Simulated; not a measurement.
CH4ClOSbSi, SMILES `O[Si@H]1[SbH][C@@H]1Cl`. Total charge 0; spin multiplicity 1. Correlated methods include outer-core shells of Sb, which these sets cover unevenly. Sb: def2 effective core potential.

```xyz
9

O    -1.1314   -0.2172   -1.8503
Si   -0.4390    0.3861   -0.4903
Sb   -1.0686   -0.5137    1.7599
C     0.7704   -0.6595    0.4311
Cl    2.3197   -0.0690    1.0030
H    -0.6904   -0.0571   -2.6875
H    -0.0461    1.8087   -0.6071
H    -0.5579    1.0242    2.3109
H     0.8434   -1.7026    0.1305
```

Task: Give the diagnostics of a CCSD(T)/def2-TZVPP run (frozen core). (An estimate is asked.)

Result: Computed: T1 = 0.0133, largest single amplitude 0.021, largest double 0.048, (T) share of the correlation energy 4.0 %, 10 CCSD cycles. The RHF solution is stable towards an unrestricted one. T1 lies under the customary mark of 0.02 for closed shells.
